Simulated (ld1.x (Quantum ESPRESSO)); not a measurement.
## Building the RRKJ potential for W (Z = 74) (LDA (PZ), scalar-relativistic).

Input for ld1.x (Quantum ESPRESSO) 7.5:

```
&input
   title='W', zed=74., rel=1, dft='PZ', iswitch=3,
   config='[Xe] 4f14 5d4 6s1 6p0',
   nld=4, rlderiv=1.90, eminld=-8.0, emaxld=5.0, deld=0.04
 /
 &inputp
   pseudotype=2, tm=.false., lloc=3,
   nlcc=.true., new_core_ps=.true.,
   file_pseudopw='W.UPF', file_wfcaegen='ae.wfc', file_wfcncgen='nc.wfc', file_beta='beta', file_chi='chi'
 /
4
5S  1  0   2.00   0.00  1.45  1.45  0.0
5P  2  1   6.00   0.00  1.75  1.75  0.0
5D  3  2   4.00   0.00  1.70  1.70  0.0
4F  4  3  14.00   0.00  0.75  0.75  0.0
 &test
   configts(1)='4f14 5s2 5p6 5d4 6s1 6p0'
 /
```

Command:

```bash
ld1.x < W.in > W.out
```

Resulting log (shortened: banner, matrices, multipoles, cross overlaps and the repeated all-electron block are left out):

```
[... start of the log left out ...]

      Wfc   5P  rcut= 1.770  Estimated cut-off energy=       58.33 Ry
      This function has    0 nodes for 0 < r <    1.770

      Wfc   5D  rcut= 1.684  Estimated cut-off energy=       81.50 Ry
      This function has    0 nodes for 0 < r <    1.684

       Warning: n=2, l=0 expected 1 nodes, found 3
       Setting wfc to zero for this iteration
       (This warning will only be printed once per wavefunction)

     ------------------- End of pseudopotential generation -------------------

     Computing logarithmic derivative in   1.89592

       Warning: n=1, l=0 expected 0 nodes, found 1
       Setting wfc to zero for this iteration
       (This warning will only be printed once per wavefunction)

       Warning: n=2, l=1 expected 0 nodes, found 1
       Setting wfc to zero for this iteration
       (This warning will only be printed once per wavefunction)

       Warning: n=3, l=2 expected 0 nodes, found 2
       Setting wfc to zero for this iteration
       (This warning will only be printed once per wavefunction)

     [... 2 repeated lines left out ...]
       (This warning will only be printed once per wavefunction)

 %%%%%%%%%%%%%%%%%%%%%%%%%%%%%%%%%%%%%%%%%%%%%%%%%%%%%%%%%%%%%%%%%%%%%%%%%%%%%%
     Error in routine run_pseudo (1):
     Errors in PS-KS equation
 %%%%%%%%%%%%%%%%%%%%%%%%%%%%%%%%%%%%%%%%%%%%%%%%%%%%%%%%%%%%%%%%%%%%%%%%%%%%%%

     stopping ...
```

The run stopped because the pseudo-atom solver did not find the valence states with the expected number of nodes, which is the usual sign of a ghost state.

The run took about 1.4 s on one core of a shared server CPU.
